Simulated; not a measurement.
Consider the redistribution: `[CH3][Al]([F])[SiH2]F` + `OC#[C][GeH3]` → `F[SiH2]C#[C][GeH3]` + `[CH3][Al]([OH])[F]`.

Gas-phase electronic energies from the program, PBE0-D4/def2-TZVP geometries. CCSD(T)/CBS adds triple-zeta CCSD(T) − MP2 to the extrapolated MP2 energy (def2 sets, frozen cores). DFT in def2-TZVPP. For Ge outer-core shells are correlated without core-valence functions, which leaves a few kJ/mol of doubt a bond. Scalar relativity is left out up to krypton. Each species was taken in one conformer, which may not be the lowest.

`[CH3][Al]([F])[SiH2]F`:

```xyz
10

C     0.998   -1.651   -0.433
Al    0.719    0.252   -0.189
F     1.986    1.283   -0.470
Si   -1.348    1.401    0.513
F    -2.509    0.305    0.754
H     1.328   -1.867   -1.454
H     1.783   -2.016    0.237
H     0.091   -2.229   -0.239
H    -1.190    2.160    1.786
H    -1.857    2.362   -0.506
```

`OC#[C][GeH3]`:

```xyz
8

O     1.391    1.129   -2.175
C     0.753    0.607   -1.171
C     0.222    0.103   -0.211
Ge   -0.613   -0.682    1.288
H     0.770    1.521   -2.800
H    -2.134   -0.639    1.087
H    -0.151   -2.139    1.427
H    -0.238    0.101    2.555
```

`F[SiH2]C#[C][GeH3]`:

```xyz
10

F    -0.412   -1.760    2.809
Si    0.257   -0.368    2.407
C     0.063   -0.102    0.621
C    -0.053    0.100   -0.570
Ge   -0.243    0.405   -2.440
H    -0.434    0.706    3.154
H     1.694   -0.432    2.753
H    -0.109    1.910   -2.695
H    -1.626   -0.094   -2.870
H     0.862   -0.365   -3.171
```

`[CH3][Al]([OH])[F]`:

Z-matrix (Å, degrees):
```
C
Al 1 1.930
H 1 1.094 2 110.7
H 1 1.093 2 110.7 3 -118.2
H 1 1.091 2 111.9 3 120.8
O 2 1.689 1 120.6 3 61.4
F 2 1.654 1 121.2 3 -118.5
H 6 0.956 2 123.8 1 -179.9
```

```csv
level,ΔE (kJ/mol),difference from CCSD(T)/CBS
PBE-D4,-245.8,46.9
r2SCAN-D4,-275.1,17.6
PBE0-D4,-254.2,38.5
PBE,-244.6,48.1
r2SCAN,-274.9,17.8
MP2/def2-TZVPP,-306.5,-13.8
SCS-MP2/def2-TZVPP,-303.0,-10.3
CCSD(T)/def2-TZVPP,-289.5,3.2
MP2/def2-QZVPP,-308.9,-16.2
MP2/CBS(def2),-309.7,-17.0
CCSD(T)/CBS,-292.7,0
```

Largest T1 diagnostic among the species: 0.013.

From PBE to PBE0 (25 % exact exchange), in def2-TZVPP and without D4, ΔE moves by −8.7 kJ/mol.

CCSD(T)/CBS has its own doubt, a few kJ/mol and more with outer-core shells, so smaller differences from it don't rank the levels.

Wall times of runs on species here (8 to 10 atoms): PBE-D4/def2-TZVPP single point (4 runs), 1.6 to 5.5 s each on 2 to 4 threads; PBE0-D4/def2-TZVPP single point (4 runs), 1.8 to 8.5 s each on 2 to 4 threads; r2SCAN-D4/def2-TZVPP single point (4 runs), 2.5 to 9.5 s each on 2 to 4 threads; PBE0-D4/def2-TZVP relaxation (4 runs), 15 to 65 s each on 2 to 4 threads; CCSD(T)/def2-TZVPP single point (4 runs), 18 s to 1.9 min each on 2 to 4 threads, plus one NVIDIA H100 GPU for one of the runs; PBE0-D4/def2-TZVP vibrational analysis (3 runs), 60 s to 9 min each on 2 threads. They ran on Arm Neoverse V2 or Intel Xeon Platinum 8488C (where recorded). Some hosts and some GPUs were shared, so the times are rough. The program was a development build.
